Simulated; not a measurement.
A single point on C$_{2}$H$_{9}$BSSi.

```yaml
crystal:
  periodic: [false, false, false]
  atoms:
    - {symbol: B, position_ang: [0.225041, 1.782174, 0.548170]}
    - {symbol: Si, position_ang: [-1.346083, 0.720765, -0.165097]}
    - {symbol: C, position_ang: [-0.036303, -0.575375, -0.773269]}
    - {symbol: C, position_ang: [0.262211, -1.644505, 0.260037]}
    - {symbol: S, position_ang: [1.247357, 0.730403, -0.813034]}
    - {symbol: H, position_ang: [0.568874, 1.379473, 1.631042]}
    - {symbol: H, position_ang: [0.387090, 2.953106, 0.347954]}
    - {symbol: H, position_ang: [-2.339443, 0.057646, 0.729816]}
    - {symbol: H, position_ang: [-2.097715, 1.225806, -1.351844]}
    - {symbol: H, position_ang: [-0.134074, -1.001235, -1.772359]}
    - {symbol: H, position_ang: [-0.568188, -2.354289, 0.293664]}
    - {symbol: H, position_ang: [0.369691, -1.214216, 1.258653]}
    - {symbol: H, position_ang: [1.172275, -2.205060, 0.024279]}
    - {symbol: H, position_ang: [2.276368, 0.116109, -0.189311]}
basis:
  gaussian: {orbitals: def2-QZVPP}
correlation: {method: mp2}
```

```sh
$ dft run in.yaml --threads 4 --pin off --events-out ev --progress --plain --max-ram 10444MiB
```

It prints (some lines left out):

```
Functional definition: HF
3415 factors; integrals over basis functions are off by at most 9.4e-4 eV
mean field evaluation 1: about -21551.4896 eV, gradient 3.5e1 eV
mean field evaluation 2: about -21551.6998 eV, gradient 3.5e1 eV
mean field evaluation 4: about -21555.7816 eV, gradient 4.8e0 eV
mean field evaluation 8: about -21555.8692 eV, gradient 3.2e-1 eV
mean field -21555.86974011 eV, -792.1636018556 hartree, gradient 2.7e-6 eV, S^2 0.000000; 0 other end points of the search recorded, 0 dependent functions left out
13 core orbitals not correlated: weight in the atoms' cores, before any rotation towards them, 1.000 or more for the frozen orbitals, at most 0.000 for the correlated occupied ones
reference -21555.86974011 eV, -792.1636018556 hartree; 15, 15 occupied and 553, 553 virtual orbitals, 3415 factors
second order -22.72351087 eV of doubles, -0.00000000 eV of singles
Total energy: -21578.59325098 eV, -792.9986754776 hartree
```

It took 40 s on 4 threads of an Arm Neoverse V2 on a shared host, with 5.1 GiB of host memory at the peak.
